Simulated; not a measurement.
The gradient vanishes at this geometry of Cl2HHfO, reached from a start meant as HfCl2(OH) (point group C2v).

```xyz
5

Hf    -0.3715     0.1378    -0.2996
Cl    -2.2469    -1.2680    -0.4872
Cl    -0.1919     2.1668    -1.4747
O      1.0489    -0.3843     0.8423
H      1.7615    -0.6523     1.4191
```
Charge 0, spin multiplicity 2.

Q: Minimum or saddle, according to r2SCAN/def2-TZVP with def2 ECPs, unrestricted as run?

A: Minimum. Harmonic wavenumbers (cm⁻¹): 65, 84, 126, 225, 344, 363 (the lowest ones). No other multiplicity that converged ends lower. At this point <S²> = 0.75. Spin–orbit coupling is left out, which matters for heavy atoms.
